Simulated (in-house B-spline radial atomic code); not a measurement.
A calculation on Am+: its settings, and results tabulated from the run. Method: scalar-relativistic (X2C) M06-L, spin-polarised, spherical fractional occupations, Fermi nucleus of rms radius 5.9048 fm. Calculated with an all-electron radial atomic-structure program (B-spline basis).

Command:
```bash
python run_scf.py task.json out
```
Settings (nuclear radius in fm, mass in u):
```
Z                95
configuration    [Rn] 5f7 7s1
hamiltonian      x2c
method           m06l
spin_polarised   True
nucleus          fermi
rms_radius       5.9048
atomic_mass      243.06138
speed_of_light   137.035999084
```

Output (hartree, bohr):
```
 radial grid: 80 intervals, B-splines of order 8, outer radius 60 bohr

 iter        energy (Eh)    residual
    1      -30398.343770    3.79e-01
    2      -30398.397182    1.09e-02
    3      -30398.398801    9.82e-03
    4      -30398.400017    4.23e-03
    5      -30398.400167    3.20e-03
    6      -30398.400216    2.49e-03
    7      -30398.400239    1.96e-03
    8      -30398.400252    1.56e-03
    9      -30398.400260    1.25e-03
   10      -30398.400267    1.01e-03
   11      -30398.400272    8.65e-04
   12      -30398.400275    7.56e-04
   13      -30398.400278    6.66e-04
   14      -30398.400280    5.89e-04
   15      -30398.400281    5.29e-04
   16      -30398.400283    4.98e-04
   17      -30398.400287    3.48e-04
   18      -30398.400289    1.68e-04
   19      -30398.400289    7.85e-04
   20      -30398.400289    1.46e-04
   21      -30398.400289    1.51e-04
   22      -30398.400289    1.31e-04
   23      -30398.400289    1.18e-04
   24      -30398.400289    1.11e-04
   25      -30398.400289    9.06e-05
   26      -30398.400289    7.88e-05
   27      -30398.400289    5.77e-05
   28      -30398.400289    1.57e-05
   29      -30398.400289    6.41e-06
   30      -30398.400289    8.24e-07

 total energy                    -30398.40029
 kinetic                           37889.5061
 electron-nucleus                 -79093.0338
 Hartree                           11319.8387
 exchange-correlation               -514.7112

 orbital      occ     eigenvalue          <r>       <r^2>       <1/r>       r_max
 1s up      1.000     -4591.2590    0.0120527 0.000211391     151.688    0.006568
 1s down    1.000     -4591.2585    0.0120527 0.000211392     151.688    0.006568
 2s up      1.000      -870.5078    0.0535112  0.00346994     36.5261      0.0457
 2s down    1.000      -870.5069     0.053511  0.00346991     36.5262      0.0457
 2p up      3.000      -721.5369    0.0504216  0.00313678     25.8806     0.03872
 2p down    3.000      -721.5360    0.0504213  0.00313674     25.8807     0.03872
 3s up      1.000      -222.9554     0.140038   0.0226181     12.8187      0.1304
 3s down    1.000      -222.9193     0.140027   0.0226149     12.8202      0.1304
 3p up      3.000      -181.5185     0.144468   0.0243514     10.0435      0.1331
 3p down    3.000      -181.4807     0.144456   0.0243475     10.0446      0.1331
 3d up      5.000      -144.4089     0.132858   0.0206384     9.01439      0.1096
 3d down    5.000      -144.3792     0.132843   0.0206337     9.01538      0.1096
 4s up      1.000       -58.3634     0.303538    0.104128     5.36583      0.2903
 4s down    1.000       -58.3402     0.303614    0.104173     5.36325      0.2903
 4p up      3.000       -44.6867     0.326485    0.121204      4.4127      0.3099
 4p down    3.000       -44.6694     0.326538    0.121228     4.41103        0.31
 4d up      5.000       -30.6409     0.340186    0.133214     3.90686      0.3142
 4d down    5.000       -30.6220     0.340187    0.133184     3.90585      0.3143
 5s up      1.000       -13.2972     0.631761    0.445777     2.33003      0.6011
 5s down    1.000       -13.1788     0.628971    0.441878     2.34445      0.5999
 5p up      3.000        -9.0438     0.707404    0.560952     1.94013      0.6658
 5p down    3.000        -8.8847     0.703662    0.555317     1.95426      0.6634
 4f up      7.000       -16.4645     0.334074    0.130256     3.54625      0.2718
 4f down    7.000       -16.4311     0.333996    0.130126     3.54596      0.2719
 5d up      5.000        -4.4375     0.826615    0.775262     1.60445      0.7502
 5d down    5.000        -4.2400     0.822732    0.769273     1.61645       0.745
 6s up      1.000        -2.1273      1.39519     2.17819    0.970782       1.275
 6s down    1.000        -1.9571      1.41647     2.24756    0.951795       1.281
 6p up      3.000        -1.1143      1.73336     3.39234    0.747398       1.519
 6p down    3.000        -0.9894      1.78211     3.58422    0.722838       1.543
 5f up      7.000        -0.3632       1.3071     2.13932     1.03336      0.9532
 7s up      1.000        -0.3344      3.64543     14.8161    0.344437       3.229

 Slater integrals (Eh)
   F0(5f up,5f up)               0.704298
   F2(5f up,5f up)               0.343571
   F4(5f up,5f up)               0.222212
   F6(5f up,5f up)               0.162387
   F0(5f up,7s up)               0.309632
   G3(5f up,7s up)               0.020390
   F0(7s up,7s up)               0.247030
```


States collapsed into the nucleus by a negative tau potential were left out of the aufbau.

One-electron X2C: radii and densities carry no picture-change correction, so inner-shell <1/r> comes out high (for 1s by about 2 % at Z = 33, 5 % at 54, 10 % at 75, 30 % at 118) and <r> low.

The calculation behind this took 2.3 s on one thread (processor not recorded).
